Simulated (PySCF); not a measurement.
Compound: WCp(NO)2Me, C6H8N2O2W (singlet state).
Structure used (PBE0-D3(BJ)/def2-SVP), in Å, numbered top down from 1:
```xyz
19
C6H8N2O2W angstrom
W      0.2169    0.3130   -0.5720
C     -0.0032    1.3090    1.5724
C      1.1657    0.5033    1.5966
C      0.7659   -0.8590    1.4644
C     -0.6483   -0.8834    1.3543
C     -1.1304    0.4477    1.4266
H     -0.0323    2.3943    1.6607
H      2.1876    0.8635    1.7076
H      1.4257   -1.7253    1.4505
H     -1.2599   -1.7746    1.2263
H     -2.1738    0.7565    1.3779
N      1.7616    0.2423   -1.5362
O      2.8206    0.2240   -2.0324
N     -0.4446    1.6755   -1.5855
O     -0.8812    2.6246   -2.1110
C     -0.8172   -1.3090   -1.5856
H     -0.4346   -2.2951   -1.2737
H     -0.6802   -1.2276   -2.6737
H     -1.9010   -1.2862   -1.3828
```

Method used: PBE0-D3(BJ)/def2-SVP geometry optimisation, gas phase, def2 core potentials past Kr in PySCF.

Take the most abundant isotopes and a rigid rotor. The values belong to one conformer.

Problem. What are A, B and C (MHz)?

Solution. Ia = 424.24, Ib = 582.99, Ic = 684.82 u·Å²; 505379 MHz·u·Å²/I gives A = 1191, B = 866.9, C = 738.0 MHz.

Problem. Classify the top.

Solution. An asymmetric top. Ray's parameter κ = (2B − A − C)/(A − C) = -0.431; −1 is the prolate and +1 the oblate limit.

Problem. What does the inertial defect say?

Solution. Not planar: Δ = Ic − Ia − Ib = -322.42 u·Å². For a rigid frame Δ = −2 Σ m c², so Σ m c² = 161.21 u·Å² lies off the ab plane: 34.47 from hydrogen and 126.74 from heavier atoms. The atom farthest from that plane is 2.72 Å away.

Problem. List the rotational levels J(Ka,Kc) to J = 2 (MHz).

Solution. Above 0(0,0):
J = 1: 1(0,1) 1605, 1(1,1) 1929, 1(1,0) 2058
J = 2: 2(0,2) 4783, 2(1,2) 5010, 2(1,1) 5397, 2(2,1) 6370, 2(2,0) 6401
Those of J = 1 are B + C, A + C and A + B.

Problem. Predict some low-J microwave lines.

Solution. The dipole components are |μa| = 3.88 D, |μb| = 0.01 D, |μc| = 0.40 D. The squared components, which scale the intensities, stand as 1.00 : 0.00 : 0.01 (a : b : c). Some lines, for components of 0.1 D or more:

| type | branch | J(Ka,Kc) | MHz | lower level (cm⁻¹) |
| --- | --- | --- | --- | --- |
| c | Q | 1(1,1) ← 1(0,1) | 324 | 0.054 |
| a | Q | 2(1,1) ← 2(1,2) | 387 | 0.167 |
| a | Q | 3(1,2) ← 3(1,3) | 768 | 0.321 |
| c | Q | 3(2,2) ← 3(1,2) | 802 | 0.346 |
| c | Q | 2(2,1) ← 2(1,1) | 973 | 0.180 |
| a | R | 1(0,1) ← 0(0,0) | 1605 | 0.000 |
| c | Q | 3(3,1) ← 3(2,1) | 1815 | 0.378 |
| c | R | 1(1,0) ← 0(0,0) | 2058 | 0.000 |
| a | R | 2(1,2) ← 1(1,1) | 3081 | 0.064 |
| a | R | 2(1,1) ← 1(1,0) | 3339 | 0.069 |
| c | R | 2(1,1) ← 1(0,1) | 3792 | 0.054 |
| c | R | 2(2,0) ← 1(1,0) | 4343 | 0.069 |
| c | R | 2(2,1) ← 1(1,1) | 4441 | 0.064 |
| a | R | 3(0,3) ← 2(0,2) | 4699 | 0.160 |
| a | R | 3(2,2) ← 2(2,1) | 4815 | 0.212 |
| a | R | 3(2,1) ← 2(2,0) | 4930 | 0.214 |
| a | R | 3(1,2) ← 2(1,1) | 4985 | 0.180 |
| c | R | 3(1,2) ← 2(0,2) | 5599 | 0.160 |
| c | R | 3(2,1) ← 2(1,1) | 5934 | 0.180 |
| c | R | 3(2,2) ← 2(1,2) | 6174 | 0.167 |
| c | R | 3(3,0) ← 2(2,0) | 6750 | 0.214 |
| c | R | 3(3,1) ← 2(2,1) | 6776 | 0.212 |

Stationary, but not proved a minimum. These are rigid-rotor constants of the computed structure; measured ground-state constants (B0) also hold zero-point vibration. A rigid rotor knows nothing of internal rotation, which can split or shift real lines. Quadrupole hyperfine structure (14N) is left out.

Timing: the PBE0-D3(BJ)/def2-SVP geometry optimisation behind this (19 atoms in its input) took 10 min on one thread of Arm Neoverse V2, with a peak memory of 1.1 GiB. The host was shared, so the time is rough.
